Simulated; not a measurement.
Program: an electronic-structure code. Geometries: PBE0-D4/def2-TZVP. ΔE: electronic, gas phase. CBS: MP2 limit from def2 TZ/QZ plus the TZ coupled-cluster correction, frozen cores. This one scheme is used for every species. Functionals use def2-TZVPP. B3LYP here is the variant with VWN-RPA as its local correlation; programs differ in this. HSE06 is defined as in plane-wave codes. Each species was taken in one conformer, which may not be the lowest.

`F[SiH]([SiH3])P` + `N=C=O` → `O=C=NP` + `F[SiH2][SiH3]`  (cleavage of the P–Si bond)

```json
{"level": "LDA (SPW92)", "ΔE (kJ/mol)": "46.1", "difference from CCSD(T)/CBS": "8.2"}
{"level": "PBE-D4", "ΔE (kJ/mol)": "47.8", "difference from CCSD(T)/CBS": "9.9"}
{"level": "revPBE-D4", "ΔE (kJ/mol)": "47.0", "difference from CCSD(T)/CBS": "9.1"}
{"level": "BLYP-D4", "ΔE (kJ/mol)": "34.7", "difference from CCSD(T)/CBS": "-3.2"}
{"level": "r2SCAN-D4", "ΔE (kJ/mol)": "43.5", "difference from CCSD(T)/CBS": "5.6"}
{"level": "B97M-V", "ΔE (kJ/mol)": "44.1", "difference from CCSD(T)/CBS": "6.2"}
{"level": "PBE0-D4", "ΔE (kJ/mol)": "44.1", "difference from CCSD(T)/CBS": "6.2"}
{"level": "B3LYP-D4", "ΔE (kJ/mol)": "32.5", "difference from CCSD(T)/CBS": "-5.4"}
{"level": "r2SCANh-D4", "ΔE (kJ/mol)": "42.4", "difference from CCSD(T)/CBS": "4.5"}
{"level": "r2SCAN0-D4", "ΔE (kJ/mol)": "40.7", "difference from CCSD(T)/CBS": "2.8"}
{"level": "HSE06-D4", "ΔE (kJ/mol)": "44.0", "difference from CCSD(T)/CBS": "6.1"}
{"level": "BHLYP-D4", "ΔE (kJ/mol)": "27.4", "difference from CCSD(T)/CBS": "-10.5"}
{"level": "ωB97X-V", "ΔE (kJ/mol)": "33.1", "difference from CCSD(T)/CBS": "-4.8"}
{"level": "ωB97M-V", "ΔE (kJ/mol)": "34.3", "difference from CCSD(T)/CBS": "-3.6"}
{"level": "B2PLYP", "ΔE (kJ/mol)": "28.8", "difference from CCSD(T)/CBS": "-9.1"}
{"level": "PBE-QIDH", "ΔE (kJ/mol)": "37.2", "difference from CCSD(T)/CBS": "-0.7"}
{"level": "PBE", "ΔE (kJ/mol)": "44.2", "difference from CCSD(T)/CBS": "6.3"}
{"level": "BLYP", "ΔE (kJ/mol)": "28.0", "difference from CCSD(T)/CBS": "-9.9"}
{"level": "PBE0", "ΔE (kJ/mol)": "40.7", "difference from CCSD(T)/CBS": "2.8"}
{"level": "B3LYP", "ΔE (kJ/mol)": "26.6", "difference from CCSD(T)/CBS": "-11.3"}
{"level": "r2SCANh", "ΔE (kJ/mol)": "41.4", "difference from CCSD(T)/CBS": "3.5"}
{"level": "r2SCAN0", "ΔE (kJ/mol)": "39.4", "difference from CCSD(T)/CBS": "1.5"}
{"level": "HSE06", "ΔE (kJ/mol)": "40.7", "difference from CCSD(T)/CBS": "2.8"}
{"level": "CAM-B3LYP", "ΔE (kJ/mol)": "23.8", "difference from CCSD(T)/CBS": "-14.1"}
{"level": "LC-ωPBE", "ΔE (kJ/mol)": "35.1", "difference from CCSD(T)/CBS": "-2.8"}
{"level": "RPA@PBE/def2-TZVPP", "ΔE (kJ/mol)": "30.3", "difference from CCSD(T)/CBS": "-7.6"}
{"level": "HF/def2-SVP", "ΔE (kJ/mol)": "11.1", "difference from CCSD(T)/CBS": "-26.8"}
{"level": "MP2/def2-SVP", "ΔE (kJ/mol)": "29.8", "difference from CCSD(T)/CBS": "-8.1"}
{"level": "CCSD/def2-SVP", "ΔE (kJ/mol)": "28.1", "difference from CCSD(T)/CBS": "-9.8"}
{"level": "CCSD(T)/def2-SVP", "ΔE (kJ/mol)": "30.3", "difference from CCSD(T)/CBS": "-7.6"}
{"level": "MP2/def2-TZVPP", "ΔE (kJ/mol)": "33.3", "difference from CCSD(T)/CBS": "-4.6"}
{"level": "SCS-MP2/def2-TZVPP", "ΔE (kJ/mol)": "25.2", "difference from CCSD(T)/CBS": "-12.7"}
{"level": "CCSD/def2-TZVPP", "ΔE (kJ/mol)": "31.7", "difference from CCSD(T)/CBS": "-6.2"}
{"level": "CCSD(T)/def2-TZVPP", "ΔE (kJ/mol)": "35.4", "difference from CCSD(T)/CBS": "-2.5"}
{"level": "HF/def2-QZVPP", "ΔE (kJ/mol)": "8.4", "difference from CCSD(T)/CBS": "-29.5"}
{"level": "MP2/def2-QZVPP", "ΔE (kJ/mol)": "34.2", "difference from CCSD(T)/CBS": "-3.7"}
{"level": "SCS-MP2/def2-QZVPP", "ΔE (kJ/mol)": "26.4", "difference from CCSD(T)/CBS": "-11.5"}
{"level": "HF/CBS(def2)", "ΔE (kJ/mol)": "8.2", "difference from CCSD(T)/CBS": "-29.7"}
{"level": "MP2/CBS(def2)", "ΔE (kJ/mol)": "35.7", "difference from CCSD(T)/CBS": "-2.2"}
{"level": "CCSD/CBS(def2)", "ΔE (kJ/mol)": "34.1", "difference from CCSD(T)/CBS": "-3.8"}
{"level": "CCSD(T)/CBS", "ΔE (kJ/mol)": "37.9", "difference from CCSD(T)/CBS": "0"}
```

Largest T1 diagnostic among the species: 0.018.

In def2-TZVPP, CCSD(T) changes the Hartree–Fock value by +25.8 kJ/mol (the triples alone add +3.8 kJ/mol) and MP2 changes it by +23.6 kJ/mol. Leaving LDA and LC-ωPBE aside and taking each functional with its dispersion term where it has one, the values spread over 20.4 kJ/mol, from BHLYP-D4 to PBE-D4.

CCSD(T)/CBS has its own doubt, a few kJ/mol and more with outer-core shells, so smaller differences from it don't rank the levels.

Wall-clock times of runs on species here (4 to 10 atoms): CCSD(T)/def2-SVP single point (4 runs), 0.55 to 3.7 s each; PBE-D4/def2-TZVPP single point (4 runs), 1.2 to 3.4 s each; LC-wPBE/def2-TZVPP single point (2 runs), 1.8 to 3.6 s each; r2SCAN-D4/def2-TZVPP single point (4 runs), 2.4 to 7 s each; MP2/def2-QZVPP single point (3 runs), 8.5 to 25 s each; PBE0-D4/def2-TZVP vibrational analysis (4 runs), 16 s to 2.8 min each. They ran on 2 threads of Arm Neoverse V1 or Arm Neoverse V2 (where recorded). Some hosts were shared, and the program was a development build.
